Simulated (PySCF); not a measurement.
# Two-photon absorption: SMILES N1=CN=CN=C1/C=C/F, C₅H₄FN₃

Molfile (atoms numbered from 1):
```
C5H4FN3
     RDKit          3D

 13 13  0  0  0  0  0  0  0  0999 V2000
    3.4655   -0.4698   -0.3146 F   0  0  0  0  0  0  0  0  0  0  0  0
    2.1578   -0.4915   -0.4711 C   0  0  0  0  0  0  0  0  0  0  0  0
    1.3325    0.1280    0.3783 C   0  0  0  0  0  0  0  0  0  0  0  0
   -0.1129    0.0988    0.1972 C   0  0  0  0  0  0  0  0  0  0  0  0
   -0.6234   -0.5686   -0.8499 N   0  0  0  0  0  0  0  0  0  0  0  0
   -1.9423   -0.5482   -0.9446 C   0  0  0  0  0  0  0  0  0  0  0  0
   -2.7744    0.0655   -0.1052 N   0  0  0  0  0  0  0  0  0  0  0  0
   -2.1666    0.6955    0.8950 C   0  0  0  0  0  0  0  0  0  0  0  0
   -0.8573    0.7495    1.1002 N   0  0  0  0  0  0  0  0  0  0  0  0
    1.8197   -1.0544   -1.3460 H   0  0  0  0  0  0  0  0  0  0  0  0
    1.7183    0.6777    1.2380 H   0  0  0  0  0  0  0  0  0  0  0  0
   -2.3909   -1.0847   -1.7903 H   0  0  0  0  0  0  0  0  0  0  0  0
   -2.8050    1.2191    1.6179 H   0  0  0  0  0  0  0  0  0  0  0  0
  1  2  1  0
  2  3  2  0
  3  4  1  0
  4  5  2  0
  5  6  1  0
  6  7  2  0
  7  8  1  0
  8  9  2  0
  9  4  1  0
  2 10  1  0
  3 11  1  0
  6 12  1  0
  8 13  1  0
M  END
```

The calculation used PySCF, TDDFT CAM-B3LYP/aug-cc-pVDZ excited states, vertical, gas phase. Geometry: PBE0-D3(BJ)/def2-SVP.

(1) How strongly do the lowest singlets absorb one photon, and two photons of half the energy?

## Answers

(1) δ for parallel linear polarisation; σ at the peak of a Lorentzian of half width 0.1 eV, single beam; Ω is circular over linear.
| state | E (eV) | f | photon λ (nm) | δ (au) | σ (GM) | Ω | main |
| --- | --- | --- | --- | --- | --- | --- | --- |
| S1 | 4.51 | 0.000 | 550 | 0.11 | 0.00 | 1.50 | HOMO−1→LUMO 0.95 |
| S2 | 4.74 | 0.004 | 523 | 3.03 | 0.03 | 1.50 | HOMO−2→LUMO 0.85, HOMO−2→LUMO+1 0.09 |
| S3 | 4.88 | 0.005 | 508 | 1.19 | 0.01 | 1.50 | HOMO−1→LUMO+1 0.95 |
| S4 | 4.94 | 0.002 | 502 | 1.65 | 0.01 | 1.50 | HOMO−2→LUMO+1 0.86, HOMO−2→LUMO 0.08 |
| S5 | 5.28 | 0.321 | 470 | 209 | 2.13 | 0.76 | HOMO→LUMO 0.87, HOMO→LUMO+1 0.09 |
| S6 | 5.60 | 0.133 | 443 | 133 | 1.53 | 0.71 | HOMO→LUMO+1 0.71, HOMO−3→LUMO 0.14 |

Among these, the strongest one-photon state is S5, the strongest two-photon state S5, with a dipole change of 3.2 D (relaxed, norm of the difference vector).

Timing: the PySCF run behind this (13 atoms in its input) took 72 s (wall time) on one thread of Arm Neoverse V1. The host was shared, so the time is rough.
